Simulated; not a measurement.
cis-[MnF2(acac)2]- (C10H14F2MnO4⁻), relaxed as a quintet with UKS PBE-D4/def2-SVP, starting from the GFN2-xTB geometry. Force threshold 0.03 eV/Å.

The highest occupied level of the charge -1 quintet lies above zero (up to 0.02 eV). By energy differences its removal costs 3.22 eV (vertical, to the charge 0 quartet, at r2SCAN-D4/def2-TZVP), and other spins of that charge weren't run. The relaxation made no stability test and no search for a lower SCF solution.

Start:

```xyz
31

Mn    0.497   -0.774   -1.276
F     2.080   -1.567   -1.095
F     0.242   -1.433   -2.952
O     0.688   -0.110    0.704
C     1.687    0.435    1.247
C     1.956    0.082    2.707
C     2.560    1.329    0.634
C     2.481    1.662   -0.730
C     3.606    2.540   -1.276
O     1.582    1.303   -1.519
H     2.230    0.966    3.278
H     1.070   -0.379    3.135
H     2.776   -0.633    2.753
H     3.387    1.720    1.210
H     3.708    3.444   -0.677
H     3.389    2.805   -2.307
H     4.545    1.991   -1.239
O    -0.915   -2.361   -0.153
C    -2.088   -2.112    0.174
C    -2.826   -3.145    1.026
C    -2.828   -0.962   -0.164
C    -2.311    0.096   -0.908
C    -3.220    1.284   -1.203
O    -1.144    0.165   -1.379
H    -3.121   -2.701    1.974
H    -3.722   -3.484    0.508
H    -2.172   -3.993    1.211
H    -3.847   -0.895    0.188
H    -4.103    1.278   -0.570
H    -3.526    1.243   -2.247
H    -2.661    2.204   -1.052
```

Task: Estimate the energy that the relaxation releases and the steps that it takes.

Result: 0.43 eV, in 35 steps; 2.6 min on 2 threads of AMD EPYC 7R13 on a shared host and a share (18 GiB) of an NVIDIA H100 80GB HBM3. No frequencies were taken in this run, so the end may be a saddle point.

Task: Does the start keep its bonding?

Result: By distances, no bond broke or formed. The bond that changes most is Mn1–O18, from 2.40 to 2.23 Å (atoms count from 1).

Task: Predict the relaxed structure.

Result: 
```
atom    x (Å)    y (Å)    z (Å)
 Mn1   0.5312  -0.7774  -1.3077
  F2   2.0906  -1.5827  -0.9482
  F3   0.4617  -1.3199  -3.0061
  O4   0.4804  -0.1417   0.6107
  C5   1.4306   0.4667   1.2112
  C6   1.4439   0.2772   2.7197
  C7   2.4270   1.2551   0.6049
  C8   2.4762   1.5258  -0.7967
  C9   3.6459   2.3501  -1.3303
 O10   1.6330   1.1304  -1.6442
 H11   2.1945   0.9082   3.2344
 H12   0.4346   0.4938   3.1267
 H13   1.6519  -0.7911   2.9407
 H14   3.2030   1.6931   1.2501
 H15   4.2283   2.8591  -0.5368
 H16   3.2676   3.0968  -2.0575
 H17   4.3260   1.6736  -1.8908
 O18  -0.7871  -2.3664  -0.4700
 C19  -1.8937  -2.1180   0.0758
 C20  -2.4428  -3.1924   1.0134
 C21  -2.6590  -0.9270  -0.1011
 C22  -2.2595   0.1579  -0.9088
 C23  -3.1969   1.3474  -1.0620
 O24  -1.1623   0.2681  -1.5495
 H25  -1.8173  -3.2104   1.9312
 H26  -3.4992  -3.0293   1.3054
 H27  -2.3356  -4.1862   0.5337
 H28  -3.6344  -0.8574   0.4026
 H29  -4.1611   1.2135  -0.5345
 H30  -3.3881   1.5269  -2.1402
 H31  -2.6895   2.2563  -0.6762
```
Bond lengths: 8 × C–C 1.41 to 1.53 Å; 4 × C–O 1.26 to 1.28 Å; 4 × Mn–O 2.00 to 2.23 Å; 2 × F–Mn 1.78 to 1.79 Å; 14 × C–H 1.10 to 1.11 Å.
